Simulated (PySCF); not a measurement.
Species: C4H3F3S.
InChI=1S/C4H3F3S/c1-3(2-8)4(5,6)7/h1H3

Computed with wB97X-D/def2-SVPD in PySCF (dipole) on a GFN2-xTB geometry, gas phase.

Take the most abundant isotopes and a rigid rotor. 

Give the principal moments of inertia and the rotational constants in MHz.

Ia = 174.72, Ib = 472.95, Ic = 557.03 u·Å²; 505379 MHz·u·Å²/I gives A = 2892, B = 1069, C = 907.3 MHz.

Classify the top.

An asymmetric top; Ray's κ = -0.837.

What does the inertial defect say?

Not planar: Δ = Ic − Ia − Ib = -90.64 u·Å². For a rigid frame Δ = −2 Σ m c², so Σ m c² = 45.32 u·Å² lies off the ab plane: 1.58 from hydrogen and 43.74 from heavier atoms. The atom farthest from that plane is 1.07 Å away.

Give the other two planar moments, Paa and Pbb, and the rms extents of the mass along the axes.

Paa = Σ m a² = (Ib + Ic − Ia)/2 = 427.62 and Pbb = Σ m b² = (Ia + Ic − Ib)/2 = 129.40 u·Å². With the mass M = 139.99 u, the rms extents √(P/M) along a, b and c are 1.75, 0.96, 0.57 Å.

Give the coordinates in the principal-axis frame, origin at the centre of mass.

The sense of each axis is arbitrary; atoms in the order of the calculation.
```
atom  mass (u)   a (Å)   b (Å)   c (Å)
  C1    12.000  -0.285  -2.146   0.000
  C2    12.000   0.066  -0.680   0.000
  C3    12.000   1.289  -0.221   0.001
  S4    31.972   2.753   0.282   0.000
  C5    12.000  -1.106   0.255   0.000
  F6    18.998  -1.899   0.069   1.072
  F7    18.998  -0.756   1.546   0.003
  F8    18.998  -1.896   0.073  -1.074
  H9     1.008  -0.874  -2.383   0.885
 H10     1.008   0.620  -2.746  -0.002
 H11     1.008  -0.877  -2.382  -0.884
```

Where do the levels up to J = 2 lie, in K?

Above 0(0,0), as E/k:
J = 1: 1(0,1) 0.095, 1(1,1) 0.182, 1(1,0) 0.190
J = 2: 2(0,2) 0.284, 2(1,2) 0.364, 2(1,1) 0.387, 2(2,1) 0.650, 2(2,0) 0.651
The levels of one J sum to (2J + 1)J(J + 1)(A + B + C)/3.

Which types of transition are allowed, and where do some lines up to J = 4 fall?

The dipole components are |μa| = 1.17 D, |μb| = 1.99 D, |μc| = 0.00 D; the mirror of this Cs structure is the ab plane, so μc vanishes by symmetry and there are no c-type lines. The squared components, which scale the intensities, stand as 0.34 : 1.00 (a : b). Some lines, for components of 0.1 D or more:

```
type  branch         J(Ka,Kc)    MHz  lower level (cm⁻¹)
   a       Q  2(1,1) ← 2(1,2)    484               0.253
   b       Q  2(1,1) ← 2(0,2)   2157               0.197
   b       Q  4(1,3) ← 4(0,4)   2833               0.654
   b       R  4(1,3) ← 3(2,2)   2968               0.650
   a       R  2(1,2) ← 1(1,1)   3790               0.127
   b       Q  4(2,2) ← 4(1,3)   5078               0.749
   b       Q  3(2,1) ← 3(1,2)   5287               0.475
   b       R  2(1,2) ← 1(0,1)   5614               0.066
   a       R  3(2,2) ← 2(2,1)   5928               0.452
   b       Q  2(2,1) ← 2(1,2)   5955               0.253
   b       Q  4(2,3) ← 4(1,4)   6538               0.695
   a       R  4(1,4) ← 3(1,3)   7562               0.443
   a       R  4(2,3) ← 3(2,2)   7895               0.650
   a       R  4(3,2) ← 3(3,1)   7923               0.967
   b       Q  3(3,0) ← 3(2,1)   9478               0.651
   b       Q  3(3,1) ← 3(2,2)   9529               0.650
   b       R  3(2,2) ← 2(1,1)  11399               0.269
   b       R  3(2,1) ← 2(1,2)  11934               0.253
   b       R  3(3,0) ← 2(2,1)  15457               0.452
   b       R  4(3,2) ← 3(2,1)  17401               0.651
   b       R  4(3,1) ← 3(2,2)  17454               0.650
```

Estimate the classical rotational partition function at 100 K, 200 K and 500 K.

Point group Cs, symmetry number σ = 1; q = (√π/σ)·√((kT/h)³/(ABC)), k/h = 20836.6 MHz/K: 101000 at 100 K, 285000 at 200 K, 1130000 at 500 K.

GFN2-xTB frequencies: not computed here. Zero-point vibration and centrifugal distortion are left out. A rigid rotor knows nothing of internal rotation, which can split or shift real lines.

Shape of the structure used: `[CH3:1][C:2](=[C:3]=[S:4])[C:5]([F:6])([F:7])[F:8]`: C1–C2–C5–F6 59°.

Cost: the TDDFT wB97X-D/def2-SVPD run behind this (11 atoms in its input) needed 40 s (wall time) on one thread (processor not recorded).
